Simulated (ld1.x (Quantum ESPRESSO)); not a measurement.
# What one change does to a pseudopotential (nobelium, TM)

No, norm-conserving Troullier–Martins (Kleinman–Bylander form), made with ld1.x (Quantum ESPRESSO) 7.5 (LDA (PZ), scalar-relativistic). Core [Rn], reference 5f14 6d0 7s1 7p1. Waves: 7p (bound): rc 4.00 bohr; 6d (bound, empty): rc 2.45 bohr; 5f (bound): rc 1.10 bohr; 7s (bound): rc 2.30 bohr. Local part: the s channel. Core correction: Bessel-smoothed model core, default radius (core density twice the valence density).

Change: wave 7s (bound): rc 2.30 bohr becomes 7s (bound): rc 3.46 bohr.

Cutoffs: the cutoffs (Ry, on a coarse ladder) from which the occupation-weighted sum of valence levels, in a spherical-Bessel basis at the reference potential, stays within 10 and 1 mRy of its value at 400 Ry; they do not see the model core or the augmentation charge, which bear on the density cutoff. Errors are all-electron minus pseudo energies relative to the spin-unpolarised reference configuration.

**Question.** What does the change do?

**Answer.** The potential gets neither clearly harder nor softer (200 Ry and 300 Ry → 200 Ry and 300 Ry); the f channel sets the loose cutoff, while the largest relative change is in s, which becomes softer; of the 9 tests that both files solve, the error grows in 5 and shrinks in 1 by more than 15 % and 0.3 meV (median size 17.9 → 20.9 meV); neither file shows a bound ghost at the reference potential, the only one tested.

| quantity | base | changed |
| --- | --- | --- |
| cutoff, loose | 200 Ry | 200 Ry |
| cutoff, tight | 300 Ry | 300 Ry |
| loose cutoff by channel (10 mRy a level) | p 6 Ry, f 180 Ry, s 12 Ry | p 6 Ry, f 180 Ry, s 6 Ry |
| bound ghosts | none | none |
| error for 5f14 6d0 7s2 7p0, meV [ΔE -3.69 eV] | -6.2 | -9.1 |
| error for 5f14 6d0 7s1 7p0, meV [ΔE 3.47 eV] | -2.9 | -2.7 |
| error for 5f14 6d0 7s0 7p0, meV [ΔE 16.68 eV] | -45 | -52 |
| error for 5f14 6d0 7s0 7p2, meV [ΔE 4.13 eV] | -18 | -22 |
| error for 5f14 6d0 7s0 7p1, meV [ΔE 8.38 eV] | -18 | -22 |
| error for 5f14 6d1 7s0 7p0, meV [ΔE 7.33 eV] | -22 | -21 |
| error for 5f12 6d0 7s0 7p0, meV [ΔE 91.19 eV] | -6243 | -6060 |
| error for 5f14 6d0 7s1 7p1 (spin-polarised), meV [ΔE -0.39 eV] | +2.6 | +1.4 |
| error for 5f14 6d0 7s1 7p0 (spin-polarised), meV [ΔE 3.30 eV] | -5.6 | -6.6 |
| s: phases at 4.34 bohr within 0.05 rad from the reference energy up to (Ry; the scan ends near 5) | 0.5 | 0.6 |
| p: phases at 4.34 bohr within 0.05 rad from the reference energy up to (Ry; the scan ends near 5) | n/a | n/a |
| d: phases at 4.34 bohr within 0.05 rad from the reference energy up to (Ry; the scan ends near 5) | 0.8 | 0.9 |
| f: phases at 4.34 bohr within 0.05 rad from the reference energy up to (Ry; the scan ends near 5) | n/a | n/a |

Base: These tests converged, but a pseudo level misses the all-electron one widely, so the file describes the atom poorly there or has found another state: 5f12 6d0 7s0 7p0: 5f by 6.5 eV (a node warning on the way). Changed file: These tests converged, but a pseudo level misses the all-electron one widely, so the file describes the atom poorly there or has found another state: 5f12 6d0 7s0 7p0: 5f by 6.3 eV (a node warning on the way).

Of two timed runs behind this, the shorter needed 3.3 s of wall time and the longer 3.4 s, on one thread (processor not recorded).
